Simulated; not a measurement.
Method: frozen-core SC-NEVPT2@CASSCF(6e,6o)/aug-cc-pVTZ // PBE0-D3(BJ)/def2-TZVPD.

Input:
```yaml
crystal:
  periodic: [false, false, false]
  atoms:
    - { symbol: C, position_ang: [-1.739443, 0.352108, -0.420678] }
    - { symbol: C, position_ang: [-1.341768, -0.739271, 0.281405] }
    - { symbol: Al, position_ang: [0.453316, -1.169318, 0.920206] }
    - { symbol: C, position_ang: [1.930303, 0.144687, 0.514508] }
    - { symbol: H, position_ang: [-2.771423, 0.51082, -0.73951] }
    - { symbol: H, position_ang: [-1.040174, 1.137096, -0.706643] }
    - { symbol: H, position_ang: [-2.140311, -1.455104, 0.504175] }
    - { symbol: H, position_ang: [1.70521, 1.128161, 0.946637] }
    - { symbol: H, position_ang: [2.893094, -0.183852, 0.919492] }
    - { symbol: H, position_ang: [2.051201, 0.274674, -0.56852] }
basis:
  gaussian: { orbitals: aug-cc-pVTZ }
correlation:
  method: sc_nevpt2
  active_space: { window: { electrons: 6, orbitals: 6 } }
total_charge: -1
magnetization:
  spin_polarized: false
  initial_magnetization: 2
```

Output:

```
Functional definition: HF
1854 factors; integrals over basis functions are off by at most 1.1e-3 eV
mean field evaluation 1: about -9764.6878 eV, gradient 2.9e1 eV
mean field evaluation 2: about -9764.6919 eV, gradient 2.9e1 eV
mean field evaluation 4: about -9768.2349 eV, gradient 4.9e0 eV
mean field evaluation 8: about -9768.4824 eV, gradient 2.1e-1 eV
mean field evaluation 16: about -9768.4857 eV, gradient 9.0e-2 eV
mean field evaluation 32: about -9768.8453 eV, gradient 1.3e0 eV
mean field evaluation 64: about -9768.7314 eV, gradient 2.4e0 eV
mean field evaluation 96: about -9768.9567 eV, gradient 5.6e-1 eV
mean field -9768.98222018 eV, -359.0034749375 hartree, gradient 1.8e-6 eV, S^2 2.000000; 12 other end points of the search recorded, 0 dependent functions left out
reference -9768.98222018 eV, -359.0034749375 hartree; 20, 18 occupied and 306, 308 virtual orbitals, 1854 factors
state -9770.38160013 eV, -359.0549012024 hartree
state -9770.38160013 eV, -359.0549012024 hartree; corrected -9784.54933372 eV, -359.5755558083 hartree
Total energy: -9784.54933372 eV, -359.5755558083 hartree
```
